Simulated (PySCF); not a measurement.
Constitutional and geometric isomers with formula H6O2Si3. Isolated molecules, 0 K electronic values unless said otherwise. One relaxed conformer stands for each flexible species; it need not be the lowest. Strings in code marks are SMILES.

Quantity: electronic energy of isomers of H6O2Si3 relative to `O1[SiH2]O[SiH2][SiH2]1`, in kcal/mol.

A: `O=[Si](O)[SiH2][SiH3]` (Si–Si–O–H torsion -178°, O–Si–Si–Si torsion -108°)
B: `O[Si@@H]1O[SiH2][SiH2]1` (H–O–Si–Si torsion 179°)
C: `O[Si@@]1([SiH3])O[SiH2]1` (H–O–Si–Si torsion 178°)
D: `O[SiH]1[SiH2]O[SiH2]1` (H–O–Si–Si torsion 44°)
E: `O=[SiH][Si@@H](O)[SiH3]` (O–Si–Si–Si torsion 119°, Si–Si–O–H torsion -2°)

Q: Order them by electronic energy of isomers of H6O2Si3 relative to `O1[SiH2]O[SiH2][SiH2]1` (lowest first) at the level PBE-D3(BJ)/def2-TZVP // B3LYP-D3(BJ)/def2-TZVP (PySCF).

A: B (27.7 kcal/mol), D (35.9 kcal/mol), C (52.5 kcal/mol), A (58.5 kcal/mol), E (73.5 kcal/mol)
